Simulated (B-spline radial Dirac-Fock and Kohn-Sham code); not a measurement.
# Ionisation of each subshell: Pb⁴⁺

System: Pb⁴⁺ in the configuration [Xe] 4f14 5d10, inside a Watson sphere of charge -4 and radius 3 Å (a model of the Madelung potential; inside it an electron's potential energy is raised by 19.2 eV); nuclear rms radius 5.5012 fm (A = 208).

Input of the calculation (task.json; shells as n, l, electrons):

```json
{"items": [{
  "Z": 82,
  "q": 4,
  "cfg": [[1, 0, 2], [2, 0, 2], [2, 1, 6], [3, 0, 2], [3, 1, 6], [3, 2, 10], [4, 0, 2], [4, 1, 6], [4, 2, 10], [4, 3, 14], [5, 0, 2], [5, 1, 6], [5, 2, 10]],
  "A": 208,
  "rrms": 5.5012,
  "watson": [-4, 3.0],
  "do": ["binding"]
}]}
```

Command: `python xray_run.py task.json out`

These are calculated numbers from an atomic code on a B-spline grid; the model is ΔSCF Dirac-Fock with Breit, self-energy and vacuum polarisation, finite nucleus, configuration average. Correlation energy is missing from these numbers. Energies are counted from the vacuum level.

All terms are in eV, carry their sign (relaxation lowers the binding energy) and add up to the binding energy; ⟨r⟩ is the mean radius of the orbital in the initial state.

```csv
subshell,−ε (Koopmans),relaxation,Breit,QED,binding energy,⟨r⟩ (bohr)
K (1s),88619.6,-94.03,-323.04,-170.90,88031.6,0.016
L1 (2s),16019.1,-56.02,-37.76,-26.36,15899.0,0.067
L2 (2p1/2),15355.3,-61.05,-62.50,-0.81,15231.0,0.055
L3 (2p3/2),13162.4,-56.84,-36.05,-2.99,13066.5,0.064
M1 (3s),3933.7,-30.96,-7.06,-6.17,3889.5,0.174
M2 (3p1/2),3635.7,-32.25,-12.08,-0.36,3591.1,0.164
M3 (3p3/2),3140.2,-29.93,-6.42,-0.78,3103.1,0.181
M4 (3d3/2),2656.4,-33.14,-5.27,0.45,2618.4,0.157
M5 (3d5/2),2551.9,-32.33,-3.38,0.17,2516.3,0.162
N1 (4s),946.6,-12.70,-1.47,-1.56,930.9,0.384
N2 (4p1/2),816.8,-12.68,-2.60,-0.07,801.5,0.386
N3 (4p3/2),693.9,-11.36,-1.17,-0.17,681.2,0.418
N4 (4d3/2),482.3,-11.28,-0.74,0.11,470.4,0.423
N5 (4d5/2),459.1,-10.86,-0.32,0.05,448.0,0.434
N6 (4f5/2),183.4,-10.86,0.13,0.09,172.8,0.449
N7 (4f7/2),178.2,-10.64,0.31,0.07,167.9,0.455
O1 (5s),188.7,-3.01,-0.25,-0.32,185.1,0.866
O2 (5p1/2),142.6,-2.66,-0.42,-0.01,139.5,0.923
O3 (5p3/2),119.5,-2.14,-0.15,-0.03,117.2,1.006
O4 (5d3/2),52.20,-1.43,-0.04,0.02,50.75,1.228
O5 (5d5/2),49.33,-1.29,0.01,0.01,48.07,1.268
```

For the deepest level, K (1s), the Breit terms make up -0.367 % of the binding energy, QED -0.194 % and orbital relaxation -0.107 %.

Spin-orbit splittings: 2p 2164.5 eV, 3p 488.0 eV, 3d 102.1 eV, 4p 120.2 eV, 4d 22.43 eV, 4f 4.84 eV, 5p 22.31 eV, 5d 2.68 eV.
